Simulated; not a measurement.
Born–Oppenheimer molecular dynamics of CH$_{6}$FGa (9 atoms, charge 0, multiplicity 1). It starts at the highest image of a converged band. Of that band: A vibrational analysis at the climbing image gives 2 clearly imaginary modes (900i, 55i cm⁻¹): a point of higher order, so a lower path passes nearby.

Level of theory: RKS PBE0-D4/def2-SVP.

```yaml
ensemble: NVE (velocity Verlet)
time_step: 0.5 fs
steps_asked: 200
starting_velocities_drawn_for: 300 K
seed: 6866
```

First frame:

```xyz
9
Properties=species:S:1:pos:R:3
Ga 0.046 -0.225 -0.139
H -0.048 0.097 1.615
H 1.509 0.026 -0.612
C -1.705 -0.011 -0.973
H -2.226 -0.981 -0.979
H -2.317 0.698 -0.396
H -1.626 0.354 -2.007
F 0.046 -1.930 0.942
H -0.012 -0.939 1.571
```

Q: What does the run give?

A: All steps were run.

| Item | Value |
| --- | --- |
| steps done | 200 |
| time covered | 100 fs |
| mean temperature over the second half | 812 K |
| spread of the potential energy over the second half | 14.1 meV per atom |
| mean potential energy of the second half above the start | -51.3 meV per atom |

The conserved energy stayed within 0.4 meV per atom of its start (net change 0.13 meV per atom), so the integration is sound. The kinetic energy rose, since the run started high on the potential surface and went downhill. It ends in pieces (CH4FGa + H2), so much of that is their flight and rotation, not heat. A run of 0.1 ps of so small a system gives no equilibrium averages. The orbitals stay closed-shell, which can raise the energy where a bond breaks towards radicals; this wasn't checked here.

Q: What happens to the structure?

A: Between its relaxed ends the band would form Ga1–F8, H2–H9 and break Ga1–H2, F8–H9. These pairs go: Ga1–F8 2.02 → 1.70 Å, H2–H9 1.04 → 0.75 Å, Ga1–H2 1.79 → 6.49 Å, F8–H9 1.17 → 7.54 Å. In the last frame they stand as after the step (other bonds may differ from the relaxed reactants and products). Also parted: Ga1–H9 1.85 → 7.12 Å. It ends as CH4FGa + H2. Pairs count as bonded within 1.25 times the sum of covalent radii (0.12 Å more for H–H). This is one draw of velocities; another would differ in detail.

Q: How do temperature and energy run in time?

A: 
| time (fs) | T (K) | potential energy less start (eV) | conserved less start (meV/atom) |
| --- | --- | --- | --- |
| 0 | 300 | 0.000 | 0.00 |
| 3 | 90 | 0.193 | 0.34 |
| 6 | 204 | 0.087 | 0.04 |
| 9 | 134 | 0.153 | 0.29 |
| 12 | 207 | 0.086 | 0.22 |
| 15 | 275 | 0.025 | 0.25 |
| 18 | 433 | -0.118 | 0.21 |
| 21 | 675 | -0.339 | 0.03 |
| 24 | 736 | -0.391 | 0.31 |
| 27 | 1007 | -0.639 | 0.08 |
| 30 | 1012 | -0.641 | 0.32 |
| 33 | 1120 | -0.741 | 0.14 |
| 36 | 959 | -0.594 | 0.24 |
| 39 | 840 | -0.488 | 0.14 |
| 42 | 747 | -0.403 | 0.12 |
| 45 | 720 | -0.377 | 0.27 |
| 48 | 915 | -0.555 | 0.14 |
| 51 | 959 | -0.593 | 0.30 |
| 54 | 1020 | -0.650 | 0.16 |
| 57 | 902 | -0.543 | 0.21 |
| 60 | 806 | -0.457 | 0.13 |
| 63 | 693 | -0.354 | 0.14 |
| 66 | 616 | -0.283 | 0.25 |
| 69 | 652 | -0.317 | 0.21 |
| 72 | 688 | -0.348 | 0.27 |
| 75 | 811 | -0.461 | 0.18 |
| 78 | 925 | -0.564 | 0.17 |
| 81 | 996 | -0.628 | 0.20 |
| 84 | 1039 | -0.668 | 0.08 |
| 87 | 830 | -0.477 | 0.25 |
| 90 | 698 | -0.359 | 0.20 |
| 93 | 608 | -0.277 | 0.27 |
| 96 | 707 | -0.367 | 0.19 |
| 99 | 877 | -0.521 | 0.12 |

Time of the run: 4.9 min on 2 threads of Arm Neoverse V2 (shared host), peak memory 0.18 GiB.
